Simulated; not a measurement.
Family: Si29H36 with surface Si-H replaced by Si-OH. Gas-phase values, no solvent. Each species was relaxed from one start; no search for lower structures was made at this level.

The HOMO from two functionals at the same geometries (PBE-D3(BJ)/def2-SVP), both: PBE-D3(BJ)/def2-SVP and PBE0-D3(BJ)/def2-SVP.

```
species                                                                                     PBE0-D3(BJ)/def2-SVP (eV)
------------------------------------------------------------------------------------------  -------------------------
0 of 12 monohydride sites (Si29H36 nanodot)                                                                     -7.17
1 of 12 monohydride sites (Si29H35(OH)1 nanodot, groups spread as far apart as possible)                        -7.04
2 of 12 monohydride sites (Si29H34(OH)2 nanodot, groups spread as far apart as possible)                        -7.01
4 of 12 monohydride sites (Si29H32(OH)4 nanodot, groups spread as far apart as possible)                        -6.99
9 of 12 monohydride sites (Si29H27(OH)9 nanodot, groups spread as far apart as possible)                        -6.63
12 of 12 monohydride sites (Si29H24(OH)12 nanodot, groups spread as far apart as possible)                      -6.62
```

Q: What does PBE-D3(BJ)/def2-SVP give for each?

A: 
- 0 of 12 monohydride sites (Si29H36 nanodot): -6.21
- 1 of 12 monohydride sites (Si29H35(OH)1 nanodot, groups spread as far apart as possible): -6.02
- 2 of 12 monohydride sites (Si29H34(OH)2 nanodot, groups spread as far apart as possible): -5.98
- 4 of 12 monohydride sites (Si29H32(OH)4 nanodot, groups spread as far apart as possible): -5.95
- 9 of 12 monohydride sites (Si29H27(OH)9 nanodot, groups spread as far apart as possible): -5.52
- 12 of 12 monohydride sites (Si29H24(OH)12 nanodot, groups spread as far apart as possible): -5.50
Over these rows, drawn at random from the members with no instability flagged (it was tested for open shells, ions and some series alone), PBE minus PBE0-D3(BJ): mean +1.05 eV, from +0.96 eV to +1.12 eV.
